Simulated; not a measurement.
Species: Ra2+. Configuration: [Xe] 4f14 5d10 6p6 7p2 (not the ground configuration). Calculated with a radial shooting solver on a logarithmic mesh with Libxc functionals: Dirac Kohn-Sham, BLYP, spin-unpolarised, spherical densities, finite nucleus; open shells fill j = l - 1/2 first; Fermi nuclear charge, rms radius 5.7211 fm.

Unscreened Slater integrals over Kohn-Sham orbitals (cm^-1). Large and small components are both included. Empty in this configuration: 6s1/2.

F0(7p1/2,7p1/2): 47808
F0(7p1/2,6p3/2): 58211
G2(7p1/2,6p3/2): 4823.1
F0(7p1/2,6p1/2): 59058
G0(7p1/2,6p1/2): 3126.6
F0(7p1/2,5d5/2): 62446
G3(7p1/2,5d5/2): 2500.4
F0(7p1/2,6s1/2): 59848
G1(7p1/2,6s1/2): 5024.7
F0(6p3/2,6p3/2): 98592
F2(6p3/2,6p3/2): 54208
F0(6p3/2,6p1/2): 103430
G2(6p3/2,6p1/2): 54441
F0(6p3/2,5d5/2): 119770
F2(6p3/2,5d5/2): 40465
G1(6p3/2,5d5/2): 12517
G3(6p3/2,5d5/2): 11903
F0(6p3/2,6s1/2): 107780
G1(6p3/2,6s1/2): 65299
F0(6p1/2,6p1/2): 109450
F0(6p1/2,5d5/2): 130800
G3(6p1/2,5d5/2): 17533
F0(6p1/2,6s1/2): 114990
G1(6p1/2,6s1/2): 78887
F0(5d5/2,5d5/2): 197050
F2(5d5/2,5d5/2): 104500
F4(5d5/2,5d5/2): 70901
F0(5d5/2,6s1/2): 142410
G2(5d5/2,6s1/2): 27451
F0(6s1/2,6s1/2): 121790

Cost: the calculation behind this took 0.17 s on one thread (processor not recorded).
